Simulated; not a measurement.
Ge, 32 electrons, occupied as [Ar] 3d10 4s2 4p2.

Method: scalar-relativistic Kohn-Sham, PBE, spin-unpolarised, spherical densities, point nucleus; computed with a radial shooting solver on a logarithmic mesh with Libxc functionals.

Energy parts (eV):
| part | energy |
|---|---|
| total | -57112.161 |
| kinetic | 58146.620 |
| electron-nucleus | -137644.632 |
| Hartree | 24549.072 |
| exchange-correlation | -2163.220 |

Orbitals (lengths in bohr, moments of r in powers of bohr):
| orbital | occ. | eigenvalue (eV) | <r^4> |
|---|---|---|---|
| 1s | 2 | -10961.17 | 0.00002275 |
| 2s | 2 | -1371.794 | 0.004692 |
| 2p | 6 | -1198.711 | 0.003442 |
| 3s | 2 | -168.4909 | 0.3262 |
| 3p | 6 | -115.6205 | 0.4231 |
| 3d | 10 | -29.3108 | 1.214 |
| 4s | 2 | -11.7315 | 45.60 |
| 4p | 2 | -3.8954 | 196.9 |

The highest occupied level is 4p at -3.895 eV. Summed over all electrons, <r^2> = 41.68 bohr^2, which gives a Langevin (diamagnetic) susceptibility term of -33 x 10^-6 cm^3/mol.

The run behind this took 0.09 s (wall time) on one thread (processor not recorded).
